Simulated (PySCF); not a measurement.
Isomers of C2H2N2. Isolated molecules, 0 K electronic values unless said otherwise. Strings in code marks are SMILES.

Calculation: B3LYP-D3(BJ)/def2-TZVP (PySCF). All candidates: neutral, multiplicity 1. B3LYP has the VWN-RPA correlation part, as in Gaussian. 

```json
{
 "HOMO": "-6.14 eV",
 "LUMO": "-2.94 eV",
 "HOMO–LUMO gap": "3.20 eV"
}
```

Q: Identify which member has these values.
(A) `N=C=C=N`
(B) `[H]/N=c1\cn1`
(C) `C=NC#N`

A: A, `N=C=C=N`. The others give `[H]/N=c1\cn1`: -7.22 eV, -2.02 eV, 5.20 eV; `C=NC#N`: -8.34 eV, -2.77 eV, 5.56 eV
